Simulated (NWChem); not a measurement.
System: C4H14B2; SMILES of its parts CBC.CBC

Output (shortened):

```
             Northwest Computational Chemistry Package (NWChem) 7.3.0
             --------------------------------------------------------

                             Geometry "geometry" -> ""
                             -------------------------

 Output coordinates in angstroms (scale by  1.889725989 to convert to a.u.)

  No.       Tag          Charge          X              Y              Z
 ---- ---------------- ---------- -------------- -------------- --------------
    1 B                    5.0000     0.00000000     0.91232900     0.00000000
    2 B                    5.0000     0.00000000    -0.91232900     0.00000000
    3 H                    1.0000     0.00000000     0.00000000     0.98238100
    4 C                    6.0000     1.36921400     1.71815800     0.00000000
    5 H                    1.0000     1.41467900     2.38043600    -0.88078300
    6 H                    1.0000     2.27656800     1.09828100     0.00000000
    7 H                    1.0000     1.41467900     2.38043600     0.88078300
    8 C                    6.0000    -1.36921400     1.71815800     0.00000000
    9 H                    1.0000    -1.41467900     2.38043600    -0.88078300
   10 H                    1.0000    -1.41467900     2.38043600     0.88078300
   11 H                    1.0000    -2.27656800     1.09828100     0.00000000
   12 H                    1.0000     0.00000000     0.00000000    -0.98238100
   13 C                    6.0000     1.36921400    -1.71815800     0.00000000
   14 H                    1.0000     1.41467900    -2.38043600    -0.88078300
   15 H                    1.0000     1.41467900    -2.38043600     0.88078300
   16 H                    1.0000     2.27656800    -1.09828100     0.00000000
   17 C                    6.0000    -1.36921400    -1.71815800     0.00000000
   18 H                    1.0000    -1.41467900    -2.38043600    -0.88078300
   19 H                    1.0000    -2.27656800    -1.09828100     0.00000000
   20 H                    1.0000    -1.41467900    -2.38043600     0.88078300

 Effective nuclear repulsion energy (a.u.)     223.9485119450

                              NWChem Property Module
                              ----------------------

  itol2e modified to match energy
  convergence criterion.

                                 NWChem DFT Module
                                 -----------------

 Summary of "ao basis" -> "ao basis" (spherical)
 ------------------------------------------------------------------------------
       Tag                 Description            Shells   Functions and Types
 ---------------- ------------------------------  ------  ---------------------
 B                         def2-tzvp                11       31   5s3p2d1f
 H                         def2-tzvp                 4        6   3s1p
 C                         def2-tzvp                11       31   5s3p2d1f

  itol2e modified to match energy
  convergence criterion.

            General Information
            -------------------
          SCF calculation type: DFT
          Wavefunction type:  closed shell.
          No. of atoms     :    20
          No. of electrons :    48
           Alpha electrons :    24
            Beta electrons :    24
          Charge           :     0
          Spin multiplicity:     1
          Use of symmetry is: off; symmetry adaption is: off
          Maximum number of iterations: 150
          AO basis - number of functions:   270
                     number of shells:   122
          Convergence on energy requested:  1.00D-07
          Convergence on density requested:  1.00D-05
          Convergence on gradient requested:  5.00D-04

              XC Information
              --------------
                         PBE0 Method XC Functional
                     Hartree-Fock (Exact) Exchange  0.250
          PerdewBurkeErnzerhof Exchange Functional  0.750
            Perdew 1991 LDA Correlation Functional  1.000 local
           PerdewBurkeErnz. Correlation Functional  1.000 non-local

[...]

          -----------------------
          Electric field gradient
          -----------------------

 1 a.u. = 0.324123 10**(16) esu/cm**3  ( or statvolts/cm**2 ) = 0.97174 10**(22) v/m**2

 ------------------------------------------------------------
   Atom      X         Y         Z
 ------------------------------------------------------------
    1 B    0.00000   1.72405   0.00000
 ------------------------------------------------------------

 Electric field gradient in molecular frame (a.u.)
         XX             YY             ZZ             XY             XZ             YZ
 ------------------------------------------------------------------------------------------
        0.285930      -0.005361      -0.280569      -0.000000       0.000000       0.000000

 Principal components (a.u.) and orientation
 of principal axis w.r.t. absolute frame                      Asymmetry parameter eta
 --------------------------------------------------------------------------------------
        0.285930      -0.280569      -0.005361                       0.962503

        1.000000      -0.000000       0.000000
       -0.000000      -0.000000       1.000000
        0.000000       1.000000       0.000000

 ------------------------------------------------------------
   Atom      X         Y         Z
 ------------------------------------------------------------
    2 B    0.00000  -1.72405   0.00000
 ------------------------------------------------------------

 Electric field gradient in molecular frame (a.u.)
         XX             YY             ZZ             XY             XZ             YZ
 ------------------------------------------------------------------------------------------
        0.285930      -0.005361      -0.280569       0.000000       0.000000      -0.000000

 Principal components (a.u.) and orientation
 of principal axis w.r.t. absolute frame                      Asymmetry parameter eta
 --------------------------------------------------------------------------------------
        0.285930      -0.280569      -0.005361                       0.962504

        1.000000      -0.000000      -0.000000
        0.000000       0.000000       1.000000
        0.000000       1.000000      -0.000000

 ------------------------------------------------------------
   Atom      X         Y         Z
 ------------------------------------------------------------
    3 H    0.00000   0.00000   1.85643
 ------------------------------------------------------------

 Electric field gradient in molecular frame (a.u.)
         XX             YY             ZZ             XY             XZ             YZ
 ------------------------------------------------------------------------------------------
        0.126098      -0.077391      -0.048706       0.000000      -0.000000       0.000000

 Principal components (a.u.) and orientation
 of principal axis w.r.t. absolute frame                      Asymmetry parameter eta
 --------------------------------------------------------------------------------------
        0.126098      -0.077391      -0.048706                       0.227480

        1.000000      -0.000000       0.000000
        0.000000       1.000000       0.000001
       -0.000000      -0.000001       1.000000

 ------------------------------------------------------------
   Atom      X         Y         Z
 ------------------------------------------------------------
    4 C    2.58744   3.24685   0.00000
 ------------------------------------------------------------

 Electric field gradient in molecular frame (a.u.)
         XX             YY             ZZ             XY             XZ             YZ
 ------------------------------------------------------------------------------------------
        0.070566      -0.000865      -0.069700       0.066115      -0.000000       0.000000

 Principal components (a.u.) and orientation
 of principal axis w.r.t. absolute frame                      Asymmetry parameter eta
 --------------------------------------------------------------------------------------
        0.109995      -0.069700      -0.040295                       0.267335

        0.858862       0.000001      -0.512206
        0.512206      -0.000001       0.858862
       -0.000000       1.000000       0.000001

 ------------------------------------------------------------
   Atom      X         Y         Z
 ------------------------------------------------------------
    5 H    2.67336   4.49837  -1.66444
 ------------------------------------------------------------

 Electric field gradient in molecular frame (a.u.)
         XX             YY             ZZ             XY             XZ             YZ
 ------------------------------------------------------------------------------------------
        0.143969      -0.010492      -0.133477      -0.007628       0.013604       0.206557

 Principal components (a.u.) and orientation
 of principal axis w.r.t. absolute frame                      Asymmetry parameter eta
 --------------------------------------------------------------------------------------
       -0.288054       0.146103       0.141952                       0.014410

       -0.035775       0.786449      -0.616618
       -0.597260       0.477873       0.644142
        0.801250       0.391326       0.452618

 ------------------------------------------------------------
   Atom      X         Y         Z
 ------------------------------------------------------------
    6 H    4.30209   2.07545   0.00000
 ------------------------------------------------------------

 Electric field gradient in molecular frame (a.u.)
         XX             YY             ZZ             XY             XZ             YZ
 ------------------------------------------------------------------------------------------
       -0.149107       0.004469       0.144639       0.206622       0.000000       0.000000

[...]
```

Level: PBE0/def2-TZVP. All runs use the structure optimised with PBE0/def2-SVP. Not confirmed as a minimum by frequencies. NWChem prints the field gradient with the sign opposite to the second derivative of the potential.

Write an input that gives this output.

This is not unique; one that fits is the input that was run:
```
start job
memory heap 200 mb stack 900 mb global 1100 mb
geometry units angstroms noautosym nocenter noautoz
  B      0.000000     0.912329     0.000000
  B      0.000000    -0.912329     0.000000
  H      0.000000     0.000000     0.982381
  C      1.369214     1.718158     0.000000
  H      1.414679     2.380436    -0.880783
  H      2.276568     1.098281     0.000000
  H      1.414679     2.380436     0.880783
  C     -1.369214     1.718158     0.000000
  H     -1.414679     2.380436    -0.880783
  H     -1.414679     2.380436     0.880783
  H     -2.276568     1.098281     0.000000
  H      0.000000     0.000000    -0.982381
  C      1.369214    -1.718158     0.000000
  H      1.414679    -2.380436    -0.880783
  H      1.414679    -2.380436     0.880783
  H      2.276568    -1.098281     0.000000
  C     -1.369214    -1.718158     0.000000
  H     -1.414679    -2.380436    -0.880783
  H     -2.276568    -1.098281     0.000000
  H     -1.414679    -2.380436     0.880783
end
basis spherical
  * library def2-tzvp
end
dft
  xc pbe0
  iterations 150
  semidirect filesize 400000000
end
property
  efieldgrad
end
task dft property
```
